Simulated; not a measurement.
Relaxation of Al(Me)(OH) (ligands placed rigidly round Al1: bent 120, second arrangement). Method: r2SCAN0/def2-TZVP, unrestricted as run.

Input:
```yaml
crystal:
  periodic: [false, false, false]
  atoms:
    - { symbol: Al, position_ang: [0.6323, -0.0061, -0.9786] }
    - { symbol: C, position_ang: [-1.1383, -0.0061, 0.0436] }
    - { symbol: H, position_ang: [-1.0777, -0.6303, 0.9382] }
    - { symbol: H, position_ang: [-1.973, -0.3765, -0.5568] }
    - { symbol: H, position_ang: [-1.3935, 1.0071, 0.365] }
    - { symbol: O, position_ang: [2.0666, -0.0061, -0.1505] }
    - { symbol: H, position_ang: [2.8837, 0.0179, 0.3392] }
basis:
  gaussian: { orbitals: def2-TZVP }
hamiltonian:
  xc: r2scan0
magnetization:
  spin_polarized: true
  initial_magnetization: 1
relax:
  f_tol: 0.004
  max_steps: 150
  escape_saddle: false
```

Output:

```
[...]
relax step   5: F+E_penalty+E_count = -9745.21512324 eV  Δ(F+E_penalty+E_count) = -1.869e-3 eV  max|allowed force component| = 1.196e-1 eV/Å  Δτ_max = 0.0256 Å  (37 SCF iters, accepted)
these checks for a lower state are left out or cut short: starts, cluster_reference, orbital_swaps, neighbouring_geometries, increment
integrals: 0.04 GiB planned
786 factors; their error is unknown
mean field: 0.52 GiB planned
mean field -9745.21609994 eV, -358.1300861281 hartree, gradient 1.2e-5 eV, S^2 0.754404; 0 other end points of the search recorded, 0 dependent functions left out
the calculation of the forces begins
reference -9745.21611183 eV, -358.1300865650 hartree; 16, 15 occupied and 107, 108 virtual orbitals, 786 factors
relax step   6: F+E_penalty+E_count = -9745.21609994 eV  Δ(F+E_penalty+E_count) = -9.767e-4 eV  max|allowed force component| = 7.405e-2 eV/Å  Δτ_max = 0.0246 Å  (39 SCF iters, accepted)
these checks for a lower state are left out or cut short: starts, cluster_reference, orbital_swaps, neighbouring_geometries, increment
integrals: 0.04 GiB planned
786 factors; their error is unknown
mean field: 0.52 GiB planned
mean field -9745.21693036 eV, -358.1301166453 hartree, gradient 4.1e-5 eV, S^2 0.754466; 0 other end points of the search recorded, 0 dependent functions left out
the calculation of the forces begins
reference -9745.21694226 eV, -358.1301170826 hartree; 16, 15 occupied and 107, 108 virtual orbitals, 786 factors
relax step   7: F+E_penalty+E_count = -9745.21693036 eV  Δ(F+E_penalty+E_count) = -8.304e-4 eV  max|allowed force component| = 3.133e-1 eV/Å  Δτ_max = 0.0860 Å  (37 SCF iters, accepted)
these checks for a lower state are left out or cut short: starts, cluster_reference, orbital_swaps, neighbouring_geometries, increment
integrals: 0.04 GiB planned
786 factors; their error is unknown
mean field: 0.52 GiB planned
mean field evaluation 64: about -9745.2484 eV, gradient 2.9e-3 eV
mean field -9745.24842529 eV, -358.1312740627 hartree, gradient 5.2e-5 eV, S^2 0.754516; 0 other end points of the search recorded, 0 dependent functions left out
the calculation of the forces begins
reference -9745.24843705 eV, -358.1312744950 hartree; 16, 15 occupied and 107, 108 virtual orbitals, 786 factors
relax step   8: F+E_penalty+E_count = -9745.24842529 eV  Δ(F+E_penalty+E_count) = -3.149e-2 eV  max|allowed force component| = 2.959e-1 eV/Å  Δτ_max = 0.0878 Å  (35 SCF iters, accepted)
these checks for a lower state are left out or cut short: starts, cluster_reference, orbital_swaps, neighbouring_geometries, increment
integrals: 0.04 GiB planned
786 factors; their error is unknown
mean field: 0.52 GiB planned
mean field -9745.30382724 eV, -358.1333100468 hartree, gradient 5.3e-5 eV, S^2 0.754111; 0 other end points of the search recorded, 0 dependent functions left out
the calculation of the forces begins
reference -9745.30383871 eV, -358.1333104685 hartree; 16, 15 occupied and 107, 108 virtual orbitals, 786 factors
relax step   9: F+E_penalty+E_count = -9745.30382724 eV  Δ(F+E_penalty+E_count) = -5.540e-2 eV  max|allowed force component| = 3.485e-1 eV/Å  Δτ_max = 0.1473 Å  (37 SCF iters, accepted)
these checks for a lower state are left out or cut short: starts, cluster_reference, orbital_swaps, neighbouring_geometries, increment
integrals: 0.04 GiB planned
786 factors; their error is unknown
mean field: 0.52 GiB planned
mean field -9745.09723682 eV, -358.1257179890 hartree, gradient 2.3e-5 eV, S^2 0.753988; 0 other end points of the search recorded, 0 dependent functions left out
the calculation of the forces begins
reference -9745.09724816 eV, -358.1257184058 hartree; 16, 15 occupied and 107, 108 virtual orbitals, 786 factors
relax step  10: F+E_penalty+E_count = -9745.09723682 eV  Δ(F+E_penalty+E_count) = +2.066e-1 eV  max|allowed force component| = 3.700e0 eV/Å  Δτ_max = 0.1988 Å  (41 SCF iters, rejected (line search))
these checks for a lower state are left out or cut short: starts, cluster_reference, orbital_swaps, neighbouring_geometries, increment
integrals: 0.04 GiB planned
786 factors; their error is unknown
mean field: 0.52 GiB planned
mean field -9745.34447531 eV, -358.1348038360 hartree, gradient 2.1e-5 eV, S^2 0.754179; 0 other end points of the search recorded, 0 dependent functions left out
the calculation of the forces begins
reference -9745.34448672 eV, -358.1348042554 hartree; 16, 15 occupied and 107, 108 virtual orbitals, 786 factors
relax step  11: F+E_penalty+E_count = -9745.34447531 eV  Δ(F+E_penalty+E_count) = -4.065e-2 eV  max|allowed force component| = 3.147e-1 eV/Å  Δτ_max = 0.0994 Å  (34 SCF iters, accepted)
these checks for a lower state are left out or cut short: starts, cluster_reference, orbital_swaps, neighbouring_geometries, increment
integrals: 0.04 GiB planned
786 factors; their error is unknown
mean field: 0.52 GiB planned
mean field -9745.34958109 eV, -358.1349914699 hartree, gradient 1.5e-5 eV, S^2 0.753987; 0 other end points of the search recorded, 0 dependent functions left out
the calculation of the forces begins
reference -9745.34959264 eV, -358.1349918942 hartree; 16, 15 occupied and 107, 108 virtual orbitals, 786 factors
relax step  12: F+E_penalty+E_count = -9745.34958109 eV  Δ(F+E_penalty+E_count) = -5.106e-3 eV  max|allowed force component| = 2.828e-1 eV/Å  Δτ_max = 0.1000 Å  (36 SCF iters, accepted)
these checks for a lower state are left out or cut short: starts, cluster_reference, orbital_swaps, neighbouring_geometries, increment
integrals: 0.04 GiB planned
786 factors; their error is unknown
mean field: 0.52 GiB planned
mean field evaluation 96: about -9745.3281 eV, gradient 1.4e0 eV
mean field -9745.35395416 eV, -358.1351521773 hartree, gradient 2.1e-5 eV, S^2 0.753934; 0 other end points of the search recorded, 0 dependent functions left out
the calculation of the forces begins
reference -9745.35396570 eV, -358.1351526015 hartree; 16, 15 occupied and 107, 108 virtual orbitals, 786 factors
relax step  13: F+E_penalty+E_count = -9745.35395416 eV  Δ(F+E_penalty+E_count) = -4.373e-3 eV  max|allowed force component| = 2.312e-1 eV/Å  Δτ_max = 0.0528 Å  (36 SCF iters, accepted)
these checks for a lower state are left out or cut short: starts, cluster_reference, orbital_swaps, neighbouring_geometries, increment
integrals: 0.04 GiB planned
786 factors; their error is unknown
mean field: 0.52 GiB planned
mean field -9745.35590072 eV, -358.1352237121 hartree, gradient 2.2e-5 eV, S^2 0.753931; 0 other end points of the search recorded, 0 dependent functions left out
the calculation of the forces begins
reference -9745.35591222 eV, -358.1352241348 hartree; 16, 15 occupied and 107, 108 virtual orbitals, 786 factors
relax step  14: F+E_penalty+E_count = -9745.35590072 eV  Δ(F+E_penalty+E_count) = -1.947e-3 eV  max|allowed force component| = 6.678e-3 eV/Å  Δτ_max = 0.0257 Å  (36 SCF iters, accepted)
these checks for a lower state are left out or cut short: starts, cluster_reference, orbital_swaps, neighbouring_geometries, increment
integrals: 0.04 GiB planned
786 factors; their error is unknown
mean field: 0.52 GiB planned
mean field -9745.35591167 eV, -358.1352241143 hartree, gradient 2.4e-5 eV, S^2 0.753933; 0 other end points of the search recorded, 0 dependent functions left out
the calculation of the forces begins
reference -9745.35592317 eV, -358.1352245371 hartree; 16, 15 occupied and 107, 108 virtual orbitals, 786 factors
relax step  15: F+E_penalty+E_count = -9745.35591167 eV  Δ(F+E_penalty+E_count) = -1.095e-5 eV  max|allowed force component| = 3.590e-3 eV/Å  Δτ_max = 0.0022 Å  (29 SCF iters, accepted)
integrals: 0.04 GiB planned
786 factors; their error is unknown
mean field: 0.52 GiB planned
mean field evaluation 128: about -9745.3559 eV, gradient 5.4e-3 eV
mean field -9745.35591167 eV, -358.1352241143 hartree, gradient 3.0e-5 eV, S^2 0.753933; 1 other end points of the search recorded, 0 dependent functions left out
the calculation of the forces begins
reference -9745.35592317 eV, -358.1352245371 hartree; 16, 15 occupied and 107, 108 virtual orbitals, 786 factors
Total energy: -9745.35592317 eV, -358.1352245371 hartree
Atom 0 at     0.645120    -0.202606    -0.816185 Å, force     0.000341     0.000284     0.000340 eV/Å
Atom 1 at    -1.117180    -0.034204     0.019758 Å, force    -0.000798    -0.001020     0.001750 eV/Å
Atom 2 at    -1.178942    -0.727660     0.859218 Å, force     0.000466     0.000594    -0.000986 eV/Å
Atom 3 at    -1.945743    -0.231645    -0.654143 Å, force    -0.000829     0.000060    -0.000325 eV/Å
Atom 4 at    -1.224990     0.974832     0.419011 Å, force     0.000307     0.000272    -0.000382 eV/Å
Atom 5 at     1.953148     0.129880     0.213004 Å, force    -0.003077    -0.000447    -0.000641 eV/Å
Atom 6 at     2.868687     0.091304    -0.040563 Å, force     0.003590     0.000258     0.000244 eV/Å
Dipole moment:     0.071731    -0.042625    -0.161726 e Å
```

Vibrations at the relaxed geometry, end of the output:

```
the calculation of the forces begins
reference -9745.35591127 eV, -358.1352240995 hartree; 16, 15 occupied and 107, 108 virtual orbitals, 786 factors
Total energy: -9745.35592633 eV, -358.1352246532 hartree
Atom 0 at     0.645120    -0.202606    -0.816185 Å, force     0.000470     0.000324     0.000537 eV/Å
Atom 1 at    -1.117180    -0.034204     0.019758 Å, force    -0.000924    -0.000982     0.001722 eV/Å
Atom 2 at    -1.178942    -0.727660     0.859218 Å, force     0.000522     0.000575    -0.000972 eV/Å
Atom 3 at    -1.945743    -0.231645    -0.654143 Å, force    -0.000869     0.000055    -0.000363 eV/Å
Atom 4 at    -1.224990     0.974832     0.419011 Å, force     0.000274     0.000270    -0.000383 eV/Å
Atom 5 at     1.953148     0.129880     0.213004 Å, force    -0.003093    -0.000503    -0.000800 eV/Å
Atom 6 at     2.868687     0.091304    -0.040563 Å, force     0.003619     0.000260     0.000259 eV/Å
Dipole moment:     0.071753    -0.042625    -0.161722 e Å
Vibrations: 30.33 193.76 362.26 575.27 581.13 617.20 694.28 851.54 1199.94 1454.43 1465.17 3068.83 3150.76 3184.70 4015.76 cm⁻¹, zero-point energy 1.329443 eV
```

Outcome: the intended bonds are there, in a shape that is bent, 115°; minimum. On the way the run lingered on a plateau 13.79 kJ/mol above its end. <S²> = 0.75. Bonds are judged by distance (1.2 times the sum of covalent radii, 1.32 for bridging hydrogen, 1.5 where pieces are held stiffly; atoms across a flat four-ring of two O, N, S or halogen bridges, and doubly bridged s-block atoms, are not joined).
